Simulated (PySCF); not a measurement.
Cartesian coordinates in Å; atom numbers follow the order of the lines, from 1:
```xyz
23

Al    1.7835   -0.0416    0.2800
C     1.3949   -0.6417    2.1075
H     0.3124   -0.6868    2.3115
H     1.8427    0.0349    2.8556
H     1.8074   -1.6481    2.2957
C     3.6067    0.2072   -0.3983
H     3.6331    0.5384   -1.4488
H     4.1866   -0.7292   -0.3298
H     4.1522    0.9580    0.1989
S     0.5351    1.8728   -0.1690
C    -1.0822    1.3469   -0.1213
C    -2.0684    2.4396    0.1777
C    -1.5992    0.0723   -0.3707
C    -1.0201   -1.0782   -0.9284
C    -1.9726   -2.1481   -1.3821
S     0.6130   -1.4213   -1.2073
H    -3.0973    2.1550   -0.0815
H    -2.0296    2.6792    1.2532
H    -1.7937    3.3602   -0.3584
H    -2.6884    0.0126   -0.2775
H    -2.8647   -1.7204   -1.8626
H    -2.3112   -2.7189   -0.5001
H    -1.4831   -2.8530   -2.0661
```

Calculated, not measured (PySCF): B3LYP/pcSseg-1 (pcSseg-2 on Al) with gauge-including orbitals, structure optimised with PBE0-D3(BJ)/def2-SVP. Isolated molecule, non-relativistic, one averaged value for each set of equivalent atoms, one computed conformer.

Shifts are taken against calculated references (same method and geometry level): TMS for 13C, 1H; [Al(H2O)6]3+ for 27Al; 33S vs CS2.

| atoms | nucleus | count | δ (ppm) |
| --- | --- | --- | --- |
| H20 | 1H | 1 | ? |
| C2/C6 | 13C | 2 | -12.2 |
| C12/C15 | 13C | 2 | 40.2 |
| C11/C14 | 13C | 2 | 211.9 |
| S10/S16 | 33S | 2 | ? |
| C13 | 13C | 1 | ? |
| H3/H4/H5/H7/H8/H9 | 1H | 6 | -0.60 |
| Al1 | 27Al | 1 | 187.7 |
| H17/H18/H19/H21/H22/H23 | 1H | 6 | 2.61 |

Q: Estimate the values marked ?.

A: 
- C13: 138.7 ppm, carbon bonded to 2 C, H
- H20: 7.25 ppm, hydrogen on a carbon bonded to 2 C
- S10/S16: 189 ppm, sulfur bonded to C, Al

Shifts are as computed, not scaled to solution data. Of 1328 compounds with measured shifts, 309 miss one by over three times the rms of a fit or turn the order of signals round; such compounds aren't used in these exercises. Signals without a measured value on file couldn't be tested in this way. The averaged S atoms aren't alike in the static structure (σ from 272 to 321 ppm); the average presumes fast exchange among these sites.

Time and hardware: the B3LYP/pcSseg-1 Al:pcSseg-2 NMR shielding run behind this (23 atoms in its input) took 22 s (wall time) on 2 threads of AMD EPYC 9R45, with a peak memory of 2.5 GiB. The host was shared with other jobs, which can slow a run.
